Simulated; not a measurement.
No1.25+, 100.75 electrons, occupied as [Hg] 5f14 7s(up 0.5, down 0.5) 6p(up 3, down 2.75) (fractional occupations, a model configuration). All-electron calculation, scalar-relativistic Kohn-Sham, BLYP, spin-polarised, spherical densities, finite nucleus; Fermi nuclear charge, rms radius 5.9 fm (estimated from 0.836 A^(1/3) + 0.57 fm). Program: a radial shooting solver on a logarithmic mesh with Libxc functionals.

Radial electron density D(r) = 4 pi r^2 rho(r):

r (bohr)  D(r) (e/bohr)    spin D(r)
0.002397          93.83    0.0000244
0.003301          119.1    0.0000876
0.00451           140.6     0.000246
0.006211          152.5     0.000633
0.008485          149.8      0.00145
0.01168           137.0      0.00305
0.01596           133.2      0.00540
0.02198           158.2      0.00764
0.03027           198.1      0.00698
0.04136           202.1      0.00216
0.05696           168.8     0.000238
0.07781           176.9      0.00961
0.1072            202.6       0.0107
0.1476            151.3     -0.00353
0.2016            138.4       0.0167
0.2776            145.4       0.0121
0.3793            77.66       0.0112
0.5223            55.43       0.0508
0.7193            47.94      -0.0155
0.9827            27.78        0.102
1.353             14.55        0.234
1.849             5.836        0.140
2.546             1.608       0.0314
3.478            0.4830      0.00226
4.79             0.1237    -0.000387
6.597           0.01316   -0.0000899
9.012         0.0004008  -0.00000428

D(r) has 5 maxima, at r = 0.00684, 0.0361, 0.103, 0.248, 0.566 bohr, and minima at 0.0145, 0.0642, 0.179, 0.502 bohr, inside which lie 1.80, 10.70, 30.30, 63.48 electrons.

Cost: the calculation behind this took 0.35 s of wall time on one thread (processor not recorded).
